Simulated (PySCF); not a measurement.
Run record: geometry optimisation, `C[NH][AlH][O]C`.

Method: PBE0-D3(BJ)/def2-SVP geometry optimisation, gas phase (PySCF 2.14.0). Start geometry: GFN2-xTB. The input is one job of a driver script: a line of settings, then coordinates in Å.

Command:
```bash
OMP_NUM_THREADS=1 python probes_run.py task.json out
```

Input:
```
{"job": {"xc": "PBE0", "basis": "def2-SVP", "d3": "d3bj", "grid": 1, "shake": 0.01, "kind": "geom"}, "charge": 0, "multiplicity": 1}
C     -2.652840    -0.412770    -0.483470
N     -1.227480    -0.499340    -0.520270
Al    -0.073280     0.507840     0.381220
O      1.616690     0.349020     0.310020
C      2.968600     0.198030     0.238130
H     -2.950030     0.433430     0.178780
H     -3.073900    -0.170510    -1.478700
H     -3.125200    -1.300140    -0.122150
H     -0.933280    -1.236890    -1.122060
H     -0.545820     1.604580     1.322400
H      3.442200     1.177060     0.369580
H      3.269670    -0.222880    -0.706410
H      3.290480    -0.444310     1.038850
```

Output:
```
step   0  E = -452.89662291  max force = 0.035195
step   1  E = -452.90277564  max force = 0.003504
step   2  E = -452.90285144  max force = 0.001990
step   3  E = -452.90301126  max force = 0.000466
step   4  E = -452.90301586  max force = 0.000401
optimisation converged
```

Energies in Eh; «max force» is the largest Cartesian gradient component in Eh/bohr.

Problem. Give the first gradient maximum in eV/Å.

Solution. With 1 Eh/bohr = 51.422 eV/Å, 1.810 eV/Å.

Problem. How much energy does the optimisation release, in kcal/mol?

Solution. E(step 0) − E(last step) = 0.006393 Eh, which is 4.0 kcal/mol.

Main results: final energy -452.90302 Eh after 4 steps; dipole 1.15 D.

The run took 21 s wall on Arm Neoverse V2, one thread (shared host), and the process peaked at 0.46 GiB of memory.
Labels such as C1 count atoms from 1, the log's own numbers from 0.
